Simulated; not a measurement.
Results of a calculation; reference values are marked as such.
Initial-state core-level shifts of the seaborgium ion Sg2+ when its valence configuration changes from [Rn] 5f14 6d3 7s1. Level of theory: Dirac Kohn-Sham, PBE, spin-unpolarised, spherical densities, finite nucleus; open shells are shared between the two j in proportion to 2j + 1; Fermi nuclear charge, rms radius 5.97 fm (estimated from 0.836 A^(1/3) + 0.57 fm) (a radial shooting solver on a logarithmic mesh with Libxc functionals). Shifts are changes of the shell-averaged eigenvalues in eV (positive: less bound); the change of the density at the nucleus, which sets a Mossbauer isomer shift, is in e/bohr^3, on a base of 2.053e+07.

valence	5s	5p	5d	6s	density at nucleus
5f14 6d1 7s1 7p2	-7.567	-7.572	-7.592	-7.513	+333
5f14 6d3 7p1	-1.775	-1.774	-1.770	-1.760	-894
5f13 6d3 7s1 7p1	-11.495	-11.236	-10.807	-8.221	+682
5f14 6d1 7s2 7p1	-5.812	-5.819	-5.843	-5.783	+1291
5f14 6d1.5 7s1 7p1.5	-5.651	-5.655	-5.671	-5.621	+243
5f14 6d2 7p2	-5.494	-5.495	-5.502	-5.460	-794
5f14 6d2.5 7s0.5 7p1	-2.750	-2.750	-2.754	-2.737	-379
5f13.5 6d3 7p1.5	-7.454	-7.327	-7.115	-5.837	-617
5f14 6d4	+1.843	+1.849	+1.863	+1.862	-977

Cost: 10 timed runs behind this took 0.18 to 0.28 s of wall time each (median 0.21 s), on one thread (processor not recorded).
